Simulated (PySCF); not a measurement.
Unrelated species, one level of theory. Theory: TDDFT PBE0/def2-SVPD, vertical, gas phase, core orbitals frozen in the response in PySCF 2.14.0, density-fitted response routines. Geometries: GFN2-xTB; one conformer of each isolated species. Triplets are in the Tamm–Dancoff approximation.

Question: Rank by computed lowest singlet excitation energy, highest first.
A. `c1(nccnc1)OC`
B. `FC#CF`
C. `O=C1OCOC=C1[SiH2]F`
D. `CC[PH](C)(C)C`
E. `O=C1OCC=C1O[SiH2]F`
F. `CC1=CC[C@H](Cl)CC1`

Answer: F (6.26 eV), B (5.94 eV), E (5.46 eV), D (5.23 eV), C (4.97 eV), A (4.31 eV).

```csv
SMILES,S1 (eV),first f ≥ 0.01 (nm),gap (eV),α (au),T1 (eV),HOMO (eV),S1 mainly
CC1=CC[C@H](Cl)CC1,6.26,198,7.30,95.0,4.36,-7.02,H→L (73%)
FC#CF,5.94,209,7.91,23.9,4.86,-8.35,H→L (95%)
O=C1OCC=C1O[SiH2]F,5.46,220,6.19,78.6,3.64,-7.77,H-1→L (97%)
CC[PH](C)(C)C,5.23,237,6.26,94.1,5.10,-5.62,H→L (99%)
O=C1OCOC=C1[SiH2]F,4.97,228,6.26,79.3,3.69,-8.06,H-1→L (95%)
COc1cnccn1,4.31,249,5.82,75.4,3.61,-7.17,H-1→L (100%)
```

H and L stand for HOMO and LUMO.

Time and hardware: 6 timed runs behind this (TDDFT PBE0/def2-SVPD; inputs of 4 to 21 atoms) took 3.1 s to 2.1 min of wall time each (median 72 s), on one thread of Arm Neoverse N1 or Arm Neoverse V1 (where recorded). Some hosts were shared with other jobs, which can slow a run.
